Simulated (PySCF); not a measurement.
PySCF job for C2H7FOSi, SMILES CC[SiH](F)O, CAM-B3LYP/def2-TZVP. Geometry: PBE0-D3(BJ)/def2-SVP. This is a generated structure with no PubChem entry under its InChIKey; it may be hypothetical. The values are those of a single conformer.

```python
import numpy as np
from pyscf import gto, scf, dft, lo
from pyscf.data import radii
from pyscf.prop.polarizability import rks as pol

mol = gto.M(
    atom='''
    Si   -0.43913113    0.36609459    0.24227003
    O    -1.19797819   -1.01133601    0.75574349
    F    -1.39437750    1.14951939   -0.81846848
    C     1.16964942    0.01327568   -0.63103507
    C     2.17644596   -0.75566965    0.22175208
    H    -0.29665612    1.21536610    1.44877298
    H    -1.34833725   -1.70318968    0.10512261
    H     0.93579963   -0.53960981   -1.55882330
    H     1.59025979    0.97794149   -0.96536389
    H     2.45188083   -0.19320050    1.12812512
    H     3.10648423   -0.96233288   -0.32944727
    H     1.76505536   -1.72092145    0.55579961
    ''',
    basis='def2-TZVP',
    charge=0,
    spin=0,
    max_memory=1600,
    verbose=4,
)
mf = dft.RKS(mol, xc='cam-b3lyp').density_fit(auxbasis='def2-universal-jkfit')
mf.grids.level = 3
mf.conv_tol = 1e-10
mf.max_cycle = 100
mf.kernel()
mf.analyze()

# [left out here: the lines that compute and print the populations, bond orders and multipoles]
```

It prints:

```
PySCF version 2.14.0

[INPUT] verbose = 4
[INPUT] num. atoms = 12
[INPUT] num. electrons = 50
[INPUT] charge = 0
[INPUT] spin (= nelec alpha-beta = 2S) = 0
[INPUT] symmetry False subgroup None
[INPUT] Mole.unit = angstrom
[INPUT] Symbol           X                Y                Z      unit          X                Y                Z       unit  Magmom
[INPUT]  1 Si    -0.439131130000   0.366094590000   0.242270030000 AA   -0.829837568471   0.691818510785   0.457824004890 Bohr   0.0
[INPUT]  2 O     -1.197978190000  -1.011336010000   0.755743490000 AA   -2.263850682302  -1.911148078810   1.428148216523 Bohr   0.0
[INPUT]  3 F     -1.394377500000   1.149519390000  -0.818468480000 AA   -2.634991589256   2.172276821977  -1.546681268789 Bohr   0.0
[INPUT]  4 C      1.169649420000   0.013275680000  -0.631035070000 AA    2.210317065556   0.025087399317  -1.192483457296 Bohr   0.0
[INPUT]  5 C      2.176445960000  -0.755669650000   0.221752080000 AA    4.112886789316  -1.428008679146   0.419050698753 Bohr   0.0
[INPUT]  6 H     -0.296656120000   1.215366100000   1.448772980000 AA   -0.560598819976   2.296709070081   2.737784148870 Bohr   0.0
[INPUT]  7 H     -1.348337250000  -1.703189680000   0.105122610000 AA   -2.547988126049  -3.218562033386   0.198652942399 Bohr   0.0
[INPUT]  8 H      0.935799630000  -0.539609810000  -1.558823300000 AA    1.768405008169  -1.019714755029  -2.945749113591 Bohr   0.0
[INPUT]  9 H      1.590259790000   0.977941490000  -0.965363890000 AA    3.005155470008   1.848041581949  -1.824273362645 Bohr   0.0
[INPUT] 10 H      2.451880830000  -0.193200500000   1.128125120000 AA    4.633383258771  -0.365096032129   2.131847511042 Bohr   0.0
[INPUT] 11 H      3.106484230000  -0.962332880000  -0.329447270000 AA    5.870404404980  -1.818545583864  -0.622565112786 Bohr   0.0
[INPUT] 12 H      1.765055360000  -1.720921450000   0.555799610000 AA    3.335471225096  -3.252070222389   1.050309043040 Bohr   0.0

nuclear repulsion = 248.466841607822
[...]
MO #161 energy= 3.87899319570267   occ= 0
MO #162 energy= 3.96726575388077   occ= 0
MO #163 energy= 3.99798935757106   occ= 0
MO #164 energy= 4.06590860213354   occ= 0
MO #165 energy= 4.14880242481814   occ= 0
MO #166 energy= 4.25553397338886   occ= 0
MO #167 energy= 4.37126483060865   occ= 0
MO #168 energy= 4.44005194159508   occ= 0
MO #169 energy= 4.48582601476579   occ= 0
MO #170 energy= 4.56952896549833   occ= 0
MO #171 energy= 4.83206575837331   occ= 0
MO #172 energy= 5.21064912711483   occ= 0
MO #173 energy= 5.22098843249476   occ= 0
MO #174 energy= 5.27516675021445   occ= 0
MO #175 energy= 5.28365995002268   occ= 0
MO #176 energy= 5.48680788618159   occ= 0
MO #177 energy= 5.53767817354713   occ= 0
MO #178 energy= 6.23398816249123   occ= 0
MO #179 energy= 6.29203780102498   occ= 0
MO #180 energy= 6.42082869962895   occ= 0
MO #181 energy= 6.47691637754785   occ= 0
MO #182 energy= 6.56716436059295   occ= 0
MO #183 energy= 6.61877515660509   occ= 0
MO #184 energy= 6.66515905775639   occ= 0
MO #185 energy= 6.90702542056734   occ= 0
MO #186 energy= 6.95407811534688   occ= 0
MO #187 energy= 6.95782459376502   occ= 0
MO #188 energy= 6.96955987874724   occ= 0
MO #189 energy= 6.99170577615609   occ= 0
MO #190 energy= 7.00934355427674   occ= 0
MO #191 energy= 7.06140583336911   occ= 0
MO #192 energy= 7.09713631788693   occ= 0
MO #193 energy= 7.31262876907426   occ= 0
MO #194 energy= 8.40896135084266   occ= 0
MO #195 energy= 8.41752606835252   occ= 0
MO #196 energy= 8.64708962947893   occ= 0
MO #197 energy= 8.67885164875015   occ= 0
MO #198 energy= 8.83799322300328   occ= 0
MO #199 energy= 11.7686826353627   occ= 0
MO #200 energy= 22.2975873290669   occ= 0
MO #201 energy= 22.3362634199635   occ= 0
MO #202 energy= 43.5024084156996   occ= 0
MO #203 energy= 56.9371346493463   occ= 0
 ** Mulliken pop on meta-lowdin orthogonal AOs  **
 ** Mulliken pop  **
pop of  0 Si 1s           1.99999
pop of  0 Si 2s           1.99964
pop of  0 Si 3s           0.89842
pop of  0 Si 4s           0.00636
pop of  0 Si 5s           0.00045
pop of  0 Si 2px          1.99985
pop of  0 Si 2py          1.99985
pop of  0 Si 2pz          1.99985
pop of  0 Si 3px          0.54139
pop of  0 Si 3py          0.52734
pop of  0 Si 3pz          0.63083
pop of  0 Si 4px          0.01217
pop of  0 Si 4py          0.00986
pop of  0 Si 4pz          0.01328
pop of  0 Si 5px          0.00187
pop of  0 Si 5py          0.00202
pop of  0 Si 5pz          0.00152
pop of  0 Si 6px          0.00018
pop of  0 Si 6py          0.00019
pop of  0 Si 6pz          0.00014
pop of  0 Si 3dxy         0.00959
pop of  0 Si 3dyz         0.01378
pop of  0 Si 3dz^2        0.01093
pop of  0 Si 3dxz         0.00844
pop of  0 Si 3dx2-y2      0.01353
pop of  0 Si 4dxy         0.00315
pop of  0 Si 4dyz         0.00436
pop of  0 Si 4dz^2        0.00210
pop of  0 Si 4dxz         0.00332
pop of  0 Si 4dx2-y2      0.00271
pop of  0 Si 4f-3         0.00083
pop of  0 Si 4f-2         0.00064
pop of  0 Si 4f-1         0.00074
pop of  0 Si 4f+0         0.00049
pop of  0 Si 4f+1         0.00047
pop of  0 Si 4f+2         0.00134
pop of  0 Si 4f+3         0.00077
pop of  1 O 1s            1.99995
pop of  1 O 2s            1.62581
pop of  1 O 3s            0.00269
pop of  1 O 4s            0.00110
pop of  1 O 5s            0.00010
pop of  1 O 2px           1.83572
pop of  1 O 2py           1.53921
pop of  1 O 2pz           1.71445
pop of  1 O 3px           0.00562
pop of  1 O 3py           0.00431
pop of  1 O 3pz           0.00360
pop of  1 O 4px           0.00043
pop of  1 O 4py           0.00100
pop of  1 O 4pz           0.00057
pop of  1 O 3dxy          0.00172
pop of  1 O 3dyz          0.00416
pop of  1 O 3dz^2         0.00295
pop of  1 O 3dxz          0.00224
pop of  1 O 3dx2-y2       0.00139
pop of  1 O 4dxy          0.00032
pop of  1 O 4dyz          0.00024
pop of  1 O 4dz^2         0.00031
pop of  1 O 4dxz          0.00021
pop of  1 O 4dx2-y2       0.00023
pop of  1 O 4f-3          0.00023
pop of  1 O 4f-2          0.00018
pop of  1 O 4f-1          0.00016
pop of  1 O 4f+0          0.00006
pop of  1 O 4f+1          0.00001
pop of  1 O 4f+2          0.00030
pop of  1 O 4f+3          0.00028
pop of  2 F 1s            1.99996
pop of  2 F 2s            1.84334
pop of  2 F 3s            0.00235
pop of  2 F 4s            0.00053
pop of  2 F 5s            0.00007
pop of  2 F 2px           1.88402
pop of  2 F 2py           1.89573
pop of  2 F 2pz           1.87431
pop of  2 F 3px           0.00177
pop of  2 F 3py           0.00214
pop of  2 F 3pz           0.00195
pop of  2 F 4px           0.00046
pop of  2 F 4py           0.00043
pop of  2 F 4pz           0.00061
pop of  2 F 3dxy          0.00156
pop of  2 F 3dyz          0.00175
pop of  2 F 3dz^2         0.00131
pop of  2 F 3dxz          0.00233
pop of  2 F 3dx2-y2       0.00109
pop of  2 F 4dxy          0.00027
pop of  2 F 4dyz          0.00030
pop of  2 F 4dz^2         0.00020
pop of  2 F 4dxz          0.00042
pop of  2 F 4dx2-y2       0.00018
pop of  2 F 4f-3          0.00003
pop of  2 F 4f-2          0.00009
pop of  2 F 4f-1          0.00003
pop of  2 F 4f+0          0.00003
pop of  2 F 4f+1          0.00005
pop of  2 F 4f+2          0.00004
pop of  2 F 4f+3          0.00002
pop of  3 C 1s            1.99989
pop of  3 C 2s            1.05130
pop of  3 C 3s            0.00153
pop of  3 C 4s            0.00273
pop of  3 C 5s            0.00025
pop of  3 C 2px           1.17147
pop of  3 C 2py           1.10519
pop of  3 C 2pz           1.12710
pop of  3 C 3px           0.00167
pop of  3 C 3py           0.00208
pop of  3 C 3pz           0.00224
pop of  3 C 4px           0.00115
pop of  3 C 4py           0.00032
pop of  3 C 4pz           0.00037
pop of  3 C 3dxy          0.00091
pop of  3 C 3dyz          0.00110
pop of  3 C 3dz^2         0.00056
pop of  3 C 3dxz          0.00197
pop of  3 C 3dx2-y2       0.00143
pop of  3 C 4dxy          0.00046
pop of  3 C 4dyz          0.00036
pop of  3 C 4dz^2         0.00033
pop of  3 C 4dxz          0.00027
pop of  3 C 4dx2-y2       0.00025
pop of  3 C 4f-3          0.00009
pop of  3 C 4f-2          0.00067
pop of  3 C 4f-1          0.00043
pop of  3 C 4f+0          0.00012
pop of  3 C 4f+1          0.00006
pop of  3 C 4f+2          0.00058
pop of  3 C 4f+3          0.00037
pop of  4 C 1s            1.99988
pop of  4 C 2s            1.01686
pop of  4 C 3s            0.00185
pop of  4 C 4s            0.00062
pop of  4 C 5s            0.00002
pop of  4 C 2px           1.08422
pop of  4 C 2py           1.10212
pop of  4 C 2pz           1.09704
pop of  4 C 3px           0.00215
pop of  4 C 3py           0.00202
pop of  4 C 3pz           0.00208
pop of  4 C 4px           0.00043
pop of  4 C 4py           0.00029
pop of  4 C 4pz           0.00032
pop of  4 C 3dxy          0.00096
pop of  4 C 3dyz          0.00113
pop of  4 C 3dz^2         0.00053
pop of  4 C 3dxz          0.00105
pop of  4 C 3dx2-y2       0.00070
pop of  4 C 4dxy          0.00012
pop of  4 C 4dyz          0.00018
pop of  4 C 4dz^2         0.00013
pop of  4 C 4dxz          0.00026
pop of  4 C 4dx2-y2       0.00027
pop of  4 C 4f-3          0.00003
pop of  4 C 4f-2          0.00062
pop of  4 C 4f-1          0.00037
pop of  4 C 4f+0          0.00010
pop of  4 C 4f+1          0.00007
pop of  4 C 4f+2          0.00054
pop of  4 C 4f+3          0.00030
pop of  5 H 1s            1.12322
pop of  5 H 2s            0.00324
pop of  5 H 3s            0.00092
pop of  5 H 2px           0.00014
pop of  5 H 2py           0.00188
pop of  5 H 2pz           0.00348
pop of  6 H 1s            0.63325
pop of  6 H 2s            0.00639
pop of  6 H 3s            0.00584
pop of  6 H 2px           0.00148
pop of  6 H 2py           0.00096
pop of  6 H 2pz           0.00120
pop of  7 H 1s            0.87851
pop of  7 H 2s            0.00367
pop of  7 H 3s            0.00212
pop of  7 H 2px           0.00009
pop of  7 H 2py           0.00017
pop of  7 H 2pz           0.00055
pop of  8 H 1s            0.87094
pop of  8 H 2s            0.00341
pop of  8 H 3s            0.00214
pop of  8 H 2px           0.00019
pop of  8 H 2py           0.00051
pop of  8 H 2pz           0.00013
pop of  9 H 1s            0.88553
pop of  9 H 2s            0.00334
pop of  9 H 3s            0.00219
pop of  9 H 2px           0.00011
pop of  9 H 2py           0.00018
pop of  9 H 2pz           0.00052
pop of  10 H 1s           0.88182
pop of  10 H 2s           0.00350
pop of  10 H 3s           0.00222
pop of  10 H 2px          0.00051
pop of  10 H 2py          0.00006
pop of  10 H 2pz          0.00020
pop of  11 H 1s           0.88496
pop of  11 H 2s           0.00360
pop of  11 H 3s           0.00221
pop of  11 H 2px          0.00010
pop of  11 H 2py          0.00060
pop of  11 H 2pz          0.00012
 [note: PySCF takes these on meta-Lowdin orbitals]
 ** Mulliken atomic charges  **
charge of    0Si =      1.27762
charge of    1O =     -0.74957
charge of    2F =     -0.51738
charge of    3C =     -0.47724
charge of    4C =     -0.31724
charge of    5H =     -0.13287
charge of    6H =      0.35088
charge of    7H =      0.11489
charge of    8H =      0.12267
charge of    9H =      0.10814
charge of   10H =      0.11168
charge of   11H =      0.10841
Dipole moment(X, Y, Z, Debye):  1.66157, -1.34501, -0.73279
Mulliken charges [ 0.6982 -0.5271 -0.3357 -0.3391 -0.3545 -0.0683  0.3199  0.1178  0.1222
  0.1236  0.1248  0.1182] spin [0. 0. 0. 0. 0. 0. 0. 0. 0. 0. 0. 0.]
lowdin charges [ 0.0774 -0.1129 -0.0176 -0.4085 -0.3324 -0.0411  0.1799  0.1443  0.1471
  0.123   0.1192  0.1215] spin [0. 0. 0. 0. 0. 0. 0. 0. 0. 0. 0. 0.]
meta_lowdin charges [ 1.2776 -0.7496 -0.5174 -0.4772 -0.3172 -0.1329  0.3509  0.1149  0.1227
  0.1081  0.1117  0.1084] spin [0. 0. 0. 0. 0. 0. 0. 0. 0. 0. 0. 0.]
IAO charges [ 1.4355 -0.7967 -0.5496 -0.5933 -0.4    -0.1708  0.3677  0.1431  0.151
  0.1364  0.1401  0.1367] spin [0. 0. 0. 0. 0. 0. 0. 0. 0. 0. 0. 0.]
bond order Si1-O2: Mayer 1.178, Wiberg (Lowdin) 1.675
bond order Si1-F3: Mayer 1.065, Wiberg (Lowdin) 1.665
bond order Si1-C4: Mayer 0.993, Wiberg (Lowdin) 1.120
bond order Si1-C5: Mayer 0.016, Wiberg (Lowdin) 0.165
bond order C4-C5: Mayer 0.936, Wiberg (Lowdin) 1.317
bond order Si1-H6: Mayer 0.956, Wiberg (Lowdin) 0.910
bond order Si1-H7: Mayer 0.030, Wiberg (Lowdin) 0.108
bond order O2-H7: Mayer 0.881, Wiberg (Lowdin) 1.019
bond order C4-H8: Mayer 0.946, Wiberg (Lowdin) 0.841
bond order C4-H9: Mayer 0.944, Wiberg (Lowdin) 0.841
bond order C5-H10: Mayer 0.975, Wiberg (Lowdin) 0.906
bond order C5-H11: Mayer 0.975, Wiberg (Lowdin) 0.909
bond order C5-H12: Mayer 0.973, Wiberg (Lowdin) 0.906
dipole / D [ 1.6616 -1.345  -0.7328] traceless quadrupole (Buckingham) / D A [[-1.3363  4.3774  0.5768]
 [ 4.3774  3.4645  4.9367]
 [ 0.5768  4.9367 -2.1281]]
ESP charges [ 0.7879 -0.6859 -0.3517 -0.2168 -0.2332 -0.1002  0.4352  0.0745  0.0735
  0.069   0.0831  0.0645]
Isotropic polarizability 50.6479089259
Polarizability anisotropy 4.98056914575
```

The run converged. Polarizabilities are in bohr³. The anisotropy that PySCF prints here uses only the diagonal elements of the tensor, so it depends on the molecule's orientation; the off-diagonal elements (xy −1.79, xz −1.04, yz 0.38) make the true, rotation-invariant anisotropy larger.

Cost: very roughly 2.2 core-minutes.
